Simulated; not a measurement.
Values are calculated unless marked as measured or tabulated.
Ionisation ladder of calcium, from Ca I to Ca IX. Each ion is in the ground configuration listed by NIST, and IE = E(next ion) - E(this ion). Level of theory: scalar-relativistic Kohn-Sham, BLYP, spin-polarised, spherical densities, finite nucleus; open shells are filled with parallel spins first; Fermi nuclear charge, rms radius 3.4776 fm (a radial shooting solver on a logarithmic mesh with Libxc functionals).

species  configuration  E (hartree)  IE, Delta-SCF (eV)  -e(HOMO) (eV)     HOMO  <r> HOMO (bohr)  IE, NIST (eV)       kind  error (eV)
Ca I          [Ar] 4s2   -680.56296               6.077          3.614       4s             4.00          6.113       exp.      -0.036
Ca II         [Ar] 4s1   -680.33964              12.111          9.273    4s up             3.55         11.872       exp.      +0.239
Ca III            [Ar]   -679.89457              50.760         42.908       3p             1.26         50.913       exp.      -0.154
Ca IV     [Ne] 3s2 3p5   -678.02918              67.062         58.778  3p down             1.21         67.273  semi-emp.      -0.211
Ca V      [Ne] 3s2 3p4   -675.56469              84.108         75.483  3p down             1.17           84.3  semi-emp.      -0.232
Ca VI     [Ne] 3s2 3p3   -672.47379              107.68         98.044    3p up             1.11          108.8  semi-emp.        -1.1
Ca VII    [Ne] 3s2 3p2   -668.51660              127.40         117.45    3p up             1.08          127.2  semi-emp.        +0.2
Ca VIII   [Ne] 3s2 3p1   -663.83482              147.49         137.43    3p up             1.05          147.2       exp.        +0.2
Ca IX         [Ne] 3s2   -658.41482              188.63         178.79       3s            0.999          188.5  semi-emp.        +0.1

Reference values: NIST Atomic Spectra Database (exp. = measured, semi-emp. = semi-empirical, theory = theoretical value adopted there). Errors are taken from the NIST values before rounding. The ionisation energy per charge of the ion left behind rises most, in proportion, at Ca III ([Ar]), from 6.056 to 16.920 eV. Against the entries that are not theoretical the mean signed error is 0.0 % and the largest +2.0 %. Open shells are spherical and high-spin; term and fine-structure splittings are not resolved.

Timing: 10 timed runs behind this took 0.13 to 5.6 s of wall time each (median 0.18 s), on one thread (processor not recorded).
